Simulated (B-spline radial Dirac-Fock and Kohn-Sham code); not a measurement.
## K emission of Fr³⁺

System: the Fr³⁺ ion, [Xe] 4f14 5d10 6s2 6p4.

Input of the calculation (task.json; shells as n, l, electrons):

```json
{"items": [{
  "Z": 87,
  "q": 3,
  "cfg": [[1, 0, 2], [2, 0, 2], [2, 1, 6], [3, 0, 2], [3, 1, 6], [3, 2, 10], [4, 0, 2], [4, 1, 6], [4, 2, 10], [4, 3, 14], [5, 0, 2], [5, 1, 6], [5, 2, 10], [6, 0, 2], [6, 1, 4]],
  "A": 223,
  "rrms": 5.6951,
  "do": ["binding", "quiet", "decay"],
  "holes": ["K", "L1", "L2", "L3", "M1", "M2", "M3", "M4", "M5", "N1", "N2", "N3", "N4", "N5", "N6", "N7"]
}]}
```

Launch: `python xray_run.py task.json out`

Calculated with a radial finite-basis atomic code, using a relativistic independent-particle model: LDA orbitals of the hole state, radiative multipoles to third order, Auger rates from the Coulomb interaction with a continuum orbital, Dirac-Fock energies.

| line | multipole | energy (eV) | width (meV) | share (%) |
| --- | --- | --- | --- | --- |
| K-L1 | M1 | 82484.2 | 55.0 | 0.0759 |
| Kα2 | E1 | 83223.9 | 21400 | 29.6 |
| Kα1 | E1 | 86099.2 | 35300 | 48.7 |
| K-M1 | M1 | 96470.0 | 17.5 | 0.0241 |
| Kβ3 | E1 | 96802.4 | 3940 | 5.45 |
| Kβ1 | E1 | 97461.1 | 7740 | 10.7 |
| Kβ5'' | E2 | 97992.7 | 124 | 0.171 |
| Kβ5' | E2 | 98127.9 | 146 | 0.202 |
| Kβ2'' | E1 | 100115.4 | 965 | 1.33 |
| Kβ2' | E1 | 100283.4 | 1940 | 2.67 |
| K-N4 | E2 | 100521.4 | 34.8 | 0.0481 |
| K-N5 | E2 | 100552.7 | 41.0 | 0.0567 |
| K-O2 | E1 | 100944.3 | 214 | 0.295 |
| K-O3 | E1 | – | 424 | 0.585 |
| K-P2 | E1 | 101115.7 | 24.7 | 0.0341 |
| K-P3 | E1 | 101121.5 | 48.8 | 0.0673 |

The listed lines hold 100.0 % of the radiative rate. A dash stands for an energy that rests on an unreliable hole state. The radiative width is 72.4 eV in the length form and 74.1 eV in the velocity form; the two differ because the transition energies are not eigenvalue differences of the potential that gave the orbitals. Kα2/Kα1 is 0.608 and Kβ/Kα is 0.276.
